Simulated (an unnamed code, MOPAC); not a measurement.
Ge6Sn8H20 nanodot, form with Sn on one chosen set of sites, neutral singlet in the gas phase. In the def2 sets core potentials replace the inner electrons of Sn.

Z-matrix (Å, degrees):
```
Ge
H 1 1.5649
Ge 1 2.4560 2 107.68
H 3 1.5589 1 108.88 2 57.11
H 3 1.5591 4 107.43 1 118.18
Ge 1 2.4583 2 107.02 3 -119.88
H 6 1.5652 1 107.34 2 62.00
Sn 3 2.6407 4 109.71 5 118.92
H 8 1.7411 3 109.31 4 -56.15
Sn 6 2.6414 7 109.29 1 118.99
H 10 1.7365 6 109.70 7 60.68
H 10 1.7371 11 107.55 6 119.91
Sn 1 2.6423 2 107.63 6 -121.05
H 13 1.7418 1 107.97 2 -63.18
Ge 13 2.6384 14 110.46 1 -121.01
H 15 1.5586 13 109.98 14 56.48
H 15 1.5588 16 107.37 13 119.15
Sn 15 2.6362 16 110.07 17 120.50
H 18 1.7410 15 110.39 16 -58.47
Ge 18 2.6389 19 109.68 15 119.14
H 20 1.5592 18 109.73 19 59.04
H 20 1.5595 21 107.18 18 119.24
Ge 13 2.6405 14 109.14 1 118.42
H 23 1.5651 13 108.52 14 63.94
Sn 23 2.6413 24 109.30 13 118.72
H 25 1.7372 23 110.72 24 62.86
H 25 1.7374 26 107.54 23 119.20
Sn 23 2.6427 24 108.63 13 -118.15
H 28 1.7418 23 109.62 24 -61.47
Sn 6 2.6441 7 108.73 1 -120.69
H 30 1.7419 6 108.35 7 -64.63
Sn 8 2.8138 9 111.46 3 118.63
H 32 1.7367 8 111.51 9 63.01
H 32 1.7370 33 107.50 30 -121.18
```
Charge 0, spin multiplicity 1.

All levels are single points at this geometry (PBE-D3(BJ)/def2-SVP); Pople sets use spherical d functions. Orbital energies aren't observables, and empty levels follow the basis.

PBE-D3(BJ)/def2-SVP in the unnamed code gives dipole (D) = 0.10.

### Question
Estimate the dipole (D) from each of these levels: PBE0-D3(BJ)/def2-SVP in the unnamed code; AM1 in MOPAC; PM3 in MOPAC; PM6 in MOPAC; PM7 in MOPAC.

### Answer

```json
[
 {"level": "PBE0-D3(BJ)/def2-SVP in the unnamed code", "dipole (D)": "0.11"},
 {"level": "AM1 in MOPAC", "dipole (D)": "2.38"},
 {"level": "PM3 in MOPAC", "dipole (D)": "1.78"},
 {"level": "PM6 in MOPAC", "dipole (D)": "2.16"},
 {"level": "PM7 in MOPAC", "dipole (D)": "7.86"}
]
```
